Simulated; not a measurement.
## A series of barriers

Four-centre ligand exchange: in every member these bonds form or tighten: C–Si, F–H; these break or loosen: C–H, F–Si. Only the spectator groups change.

Gas-phase electronic energies, without zero-point energy, by CCSD(T) at an estimated basis limit (MP2 extrapolated from triple and quadruple zeta, plus CCSD(T) − MP2 in triple zeta); the program, def2-TZVPP and QZVPP, frozen cores, on PBE0-D4/def2-TZVP structures. Extrapolation: Hartree–Fock as exp(−7.88 √X), correlation as X^−2.97. All energies, in kJ/mol, count from the separated reactants, without counterpoise correction; the start and end structures are the complexes reached by relaxing down from the saddle, and deeper ones may exist. Brackets give SMILES, or, where every atom is bracketed, only which atoms are joined. Steps whose reference was doubtful or whose search ended elsewhere are left out.

| reactants | products | start structure | saddle | end structure | saddle by PBE0-D4/TZ |
| --- | --- | --- | --- | --- | --- |
| SiF₄ ([F][Si]([F])([F])[F]) + CH₄ | CH₃F₃Si ([CH3][Si]([F])([F])[F]) + HF | -2.6 | 295.2 | 115.6 | 266.4 |
| SiH₃F ([F][SiH3]) + CH₄ | CH₆Si ([CH3][SiH3]) + HF | -3.0 | 295.3 | 123.9 | 267.0 |
| SiH₃OF ([OH][SiH2][F]) + CH₄ | CH₆OSi ([CH3][SiH2][OH]) + HF | -4.5 | ? | 117.2 | 264.8 |
| CH₅FSi ([CH3][SiH2][F]) + CH₄ | C₂H₈Si (C[SiH2]C) + HF | -5.1 | 300.0 | 130.3 | 273.3 |

(1) What is the height of the saddle for SiH₃OF ([OH][SiH2][F]) + CH₄? (To be estimated.)

(2) How do the PBE0-D4 saddles lie against the coupled-cluster estimate?

The T1 diagnostic stays at or below 0.012.

For scale, one of the runs: CCSD(T)/def2-TZVPP, 261 basis functions, launched by `dft run in.yaml --threads 4 --pin off --events-out ev --progress --plain --max-ram 9574MiB`. The run took 3 min on 4 CPU threads of an Intel Xeon (shared host), with 6.3 GiB of host memory at its peak.

## Answers

(1) By the calculation: 292.8 kJ/mol relative to the separated reactants, the lowest of the series; above its start structure the barrier is 292.8 − (-4.5) ≈ 297.3 kJ/mol.

(2) All lower, by 26.6 to 28.8 kJ/mol.
